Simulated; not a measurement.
Consider the silylene formation by 1,1-elimination: `C[SiH](O)[SiH3]` → `C[SiH3]` + `O[SiH]`.

Isolated molecules relaxed with PBE0-D4/def2-TZVP; ΔE leaves out vibrations. CCSD(T)/CBS adds triple-zeta CCSD(T) − MP2 to the extrapolated MP2 energy (def2 sets, frozen cores). This one scheme is used for every species. Functionals use def2-TZVPP. B3LYP here is the variant with VWN-RPA as its local correlation; programs differ in this. HSE06 is defined as in plane-wave codes. One conformer a species, not always the lowest.

```csv
level,ΔE (kJ/mol),difference from CCSD(T)/CBS
BLYP-D4,165.1,-17.5
PBE0-D4,199.6,17.0
B3LYP-D4,177.4,-5.2
HSE06-D4,199.3,16.7
ωB97M-V,171.8,-10.8
PBE-QIDH,199.0,16.4
revPBE,165.0,-17.6
BLYP,146.3,-36.3
PBE0,191.2,8.6
B3LYP,162.3,-20.3
MP2/def2-SVP,173.5,-9.1
CCSD(T)/def2-SVP,160.0,-22.6
HF/def2-TZVPP,165.7,-16.9
CCSD/def2-TZVPP,173.9,-8.7
CCSD(T)/def2-TZVPP,176.1,-6.5
HF/CBS(def2),165.1,-17.5
CCSD(T)/CBS,182.6,0
```

Largest T1 diagnostic among the species: 0.016.

In def2-TZVPP, CCSD(T) changes the Hartree–Fock value by +10.4 kJ/mol (the triples alone add +2.2 kJ/mol) and MP2 changes it by +21.1 kJ/mol. From r2SCAN to r2SCAN0 (25 % exact exchange), in def2-TZVPP and without D4, ΔE moves by +3.9 kJ/mol. Leaving LDA and LC-ωPBE aside and taking each functional with its dispersion term where it has one, the values, not all of them listed here, spread over 40.2 kJ/mol, from BLYP-D4 to r2SCAN0-D4. LDA lies +31.0 kJ/mol from PBE without D4.

CCSD(T)/CBS has its own doubt, a few kJ/mol and more with outer-core shells, so smaller differences from it don't rank the levels.

Wall times of runs on species here (4 to 12 atoms): CCSD(T)/def2-SVP single point (3 runs), 0.2 to 3.6 s each; BLYP-D4/def2-TZVPP single point (3 runs), 0.3 to 2.7 s each; B3LYP-D4/def2-TZVPP single point (3 runs), 0.4 to 5 s each; wB97M-V/def2-TZVPP single point (3 runs), 1.2 to 12 s each; HSE06-D4/def2-TZVPP single point, 3.6 s; PBE0-D4/def2-TZVP vibrational analysis (3 runs), 6 s to 2.4 min each. They ran on 4 threads of Arm Neoverse V2 (where recorded). Some hosts were shared, and the program was a development build.
